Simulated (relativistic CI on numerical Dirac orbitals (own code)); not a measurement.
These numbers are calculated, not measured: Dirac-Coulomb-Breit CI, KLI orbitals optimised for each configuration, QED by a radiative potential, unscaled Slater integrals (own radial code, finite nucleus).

The strongest absorption lines from the ground level of an ion, among the configurations computed and to levels below about 595 eV (vacuum wavelength in nm, gf): 2.3506 (4.5e-09), 2.4061 (1.4e-09), 2.4453 (2.7e-09), 4.8147 (0.23), 5.9960 (0.98), 8.1066 (4.8), 11.096 (2.7), 13.903 (0.0068).

Q: Which ion is it?
A. At¹⁷⁺
B. Ac²¹⁺
C. Fr¹⁹⁺
D. Ac¹⁹⁺

A: B. Ac²¹⁺ has 68 electrons and the ground level 5s2.5p6 1S_0; the strongest line goes to 5s2.5p5.5d 1P°_1. The pattern of lines fixes the number of electrons, and along that sequence the line energies rise steadily with the charge (about as its square where n changes within one kind of shell, about linearly where n is kept but much faster in heavy ions where fine structure, which grows about as Z⁴, sets the gap, and irregularly where shells cross), which fixes Z. Configurations outside the model, such as inner-shell arrays, can give stronger lines. At this charge energies of transitions that change n are usually good to better than 1 %, and those within a shell (Δn = 0) to a few per cent.

LS names give the leading component of a level, which can be under half, so a name can repeat, a term be missing and a line seem to break the LS rules.

The run behind this took 2.4 s of wall time on one thread of Arm Neoverse N1. The host was shared, so the time is rough.
